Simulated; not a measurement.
A set of 12 reactions (group exchange), with CCSD(T)/CBS values in kJ/mol:

```json
{"reaction": "`[CH3][In]([OH])[OH]` + CH₄ → `[CH3][In]([CH3])[OH]` + H₂O", "ΔE": "56.3"}
{"reaction": "`[AlH2][NH][SiH2][GeH3]` + `O[SiH2][CH2][GaH2]` → `O[SiH]([GeH3])[CH2][GaH2]` + `[AlH2][NH][SiH3]`", "ΔE": "0.8"}
{"reaction": "`OCB(F)[SiH2]Cl` + `BC` → `CBCO` + `FB[SiH2]Cl`", "ΔE": "3.1"}
{"reaction": "`CC(=N)C[SeH]` + `O[SiH2][SiH2]F` → `O[SiH2][SiH2][SeH]` + `CC(=N)CF`", "ΔE": "92.2"}
{"reaction": "`C[CH2][Mg][CH2]C` + `COCF` → `C[CH2][Mg][O]C` + `CCCF`", "ΔE": "-167.8"}
{"reaction": "`O[Si](F)(F)CCl` + `CC(C)[SiH3]` → `O[Si](F)(F)[SiH3]` + `CC(C)CCl`", "ΔE": "16.7"}
{"reaction": "`N#[C][Sn]([F])([F])[C]#N` + `[CH3][GeH]([CH3])[CH3]` → `[CH3][Ge]([CH3])([CH3])[C]#N` + `N#[C][SnH]([F])[F]`", "ΔE": "-55.1"}
{"reaction": "`B[AsH]CO` + `BC` → `CBCO` + `B[AsH2]`", "ΔE": "-39.4"}
{"reaction": "`[SiH3]OBCl` + `CS[SiH3]` → `CS[SiH2]BCl` + `O[SiH3]`", "ΔE": "161.5"}
{"reaction": "`[F][SnH2][Br]` + `N#Cc1ccccc1` → `N#[C][SnH2][F]` + `Brc1ccccc1`", "ΔE": "136.5"}
{"reaction": "`C=NBCCl` + CH₄ → `C=NBC` + `CCl`", "ΔE": "11.1"}
{"reaction": "`[OH][Ta](=[S])([Cl])[Cl]` + `CC(N)=C=O` → `[NH2][Ta]([OH])(=[S])[Cl]` + `CC(Cl)=C=O`", "ΔE": "58.3"}
```

Program: an electronic-structure code. Geometries: PBE0-D4/def2-TZVP. ΔE: electronic, gas phase. CCSD(T)/CBS is the MP2 limit (def2-TZVPP, def2-QZVPP) plus CCSD(T) − MP2 in def2-TZVPP, frozen cores. This one scheme is used for every species. DFT in def2-TZVPP. B3LYP here is the variant with VWN-RPA as its local correlation; programs differ in this. def2 core potentials past Kr. For As, Br, Ga, Ge, In, Mg, Se, Sn, Ta outer-core shells are correlated without core-valence functions, which leaves a few kJ/mol of doubt a bond. Scalar relativity is left out up to krypton. Each species was taken in one conformer, which may not be the lowest. Close contacts that the SMILES don't draw, and that count in the energies: Ga···O 2.24 Å in `O[SiH2][CH2][GaH2]`; Ga···O 2.24 Å in `O[SiH]([GeH3])[CH2][GaH2]`.

(1) Give the mean, mean absolute and largest difference (level minus CCSD(T)/CBS, kJ/mol) for: PBE-D4, B2PLYP, PBE, r2SCAN, B3LYP, MP2/def2-TZVPP, SCS-MP2/def2-TZVPP, CCSD/def2-TZVPP, CCSD(T)/def2-TZVPP, HF/def2-QZVPP, MP2/def2-QZVPP, SCS-MP2/def2-QZVPP, HF/CBS(def2), MP2/CBS(def2). (An estimate is asked.)

The largest T1 diagnostic in the set is 0.020, for `[NH2][Ta]([OH])(=[S])[Cl]` (customary mark 0.02).

CCSD(T)/CBS is a level of theory with its own doubt, and the functionals carry their triple-zeta basis error, so these figures describe this set and don't rank the functionals.

## Answers

(1) The program gave:
```tsv
level	mean	mean absolute	largest
PBE-D4	-2.0	6.7	-22.0
B2PLYP	1.4	2.9	8.3
PBE	-2.2	7.7	-21.6
r2SCAN	0.3	5.3	-14.9
B3LYP	0.7	5.4	11.7
MP2/def2-TZVPP	1.5	4.3	-11.0
SCS-MP2/def2-TZVPP	1.6	4.3	-12.2
CCSD/def2-TZVPP	-0.3	2.4	-8.4
CCSD(T)/def2-TZVPP	-0.1	2.5	-11.5
HF/def2-QZVPP	3.5	8.4	23.7
MP2/def2-QZVPP	1.6	3.7	10.1
SCS-MP2/def2-QZVPP	1.7	3.9	11.1
HF/CBS(def2)	3.6	8.5	23.9
MP2/CBS(def2)	1.5	3.2	8.8
```

Wall-clock times of runs on species here (3 to 15 atoms): PBE-D4/def2-TZVPP single point (45 runs), 0.25 to 8.6 s each on 2 to 4 threads, plus one NVIDIA H100 GPU for 4 of the runs; PBE0-D4/def2-TZVPP single point (45 runs), 0.2 to 12 s each on 2 to 4 threads, plus one NVIDIA H100 GPU for 4 of the runs; CCSD(T)/def2-QZVPP single point (9 runs), 1.4 to 28 s each on 2 threads, plus one NVIDIA H100 GPU for 6 of the runs; PBE0-D4/def2-TZVP relaxation (45 runs), 0.8 s to 2.2 min each on 2 to 4 threads, plus one NVIDIA H100 GPU for 7 of the runs; CCSD(T)/def2-TZVPP single point (45 runs), 0.3 s to 8.4 min each on 2 to 4 threads, plus one NVIDIA H100 GPU for 11 of the runs; PBE0-D4/def2-TZVP vibrational analysis (41 runs), 0.8 s to 6 min each on 2 to 4 threads, plus one NVIDIA H100 GPU for 7 of the runs. They ran on various AMD EPYC, Arm Neoverse and Intel Xeon processors (where recorded). Some hosts and some GPUs were shared with other jobs. The program was a development build.
